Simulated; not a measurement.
Task: Coherent X-ray form factor from a spherical all-electron density. Calculated with a radial shooting solver on a logarithmic mesh with Libxc functionals: scalar-relativistic Kohn-Sham, PBE, spin-polarised, spherical densities, finite nucleus; Fermi nuclear charge, rms radius of each element as measured or else 0.836 A^(1/3) + 0.57 fm.

sin(theta)/lambda (1/angstrom)  f0 (electrons)
0.05                                    88.518
0.1                                     84.903
0.15                                    80.533
0.2                                     76.120
0.25                                    71.864
0.3                                     67.852
0.4                                     60.752
0.5                                     54.795
0.6                                     49.672
0.8                                     41.280
1                                       34.879
1.25                                    28.708
1.5                                     23.828
2                                       17.320

The species is in the configuration that NIST lists as its ground one. Which atom or ion scatters so?

Result: The protactinium ion Pa+, [Rn] 5f2 7s2. Extrapolating in s^2 from the first two rows gives f0(0) = 89.7, near the electron count 90; among species with that count, the fall with angle is slower the higher Z, and the table is that of Z = 91; from so few rows the species is fixed only to a neighbour or two.

Timing: the run behind this took 0.36 s of wall time on one thread (processor not recorded).
